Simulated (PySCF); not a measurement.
Level of theory: PySCF 2.14.0 with B3LYP-D3(BJ)/def2-TZVP // B3LYP-D3(BJ)/def2-SVP. Gas-phase values, no solvent. One relaxed conformer stands for a flexible species; it need not be the lowest. B3LYP has the VWN-RPA correlation part, as in Gaussian. Delta-SCF ions had no search for a lower state. 

Reference species: [B(CH3)3(NCH)] (neutral, multiplicity 1).

The vertical ionisation energy (Delta-SCF) is 9.34 eV. The HOMO–LUMO gap comes out as 5.90 eV.

Changed species: [B(CH3)3(H2S)] (adduct with H2S; the reference has adduct with NCH).

### Question
What does the change do to the vertical ionisation energy (Delta-SCF) and HOMO–LUMO gap?

### Answer
the vertical ionisation energy (Delta-SCF) rises by 0.38 eV, to 9.72 eV; the HOMO–LUMO gap rises by 1.11 eV, to 7.01 eV.
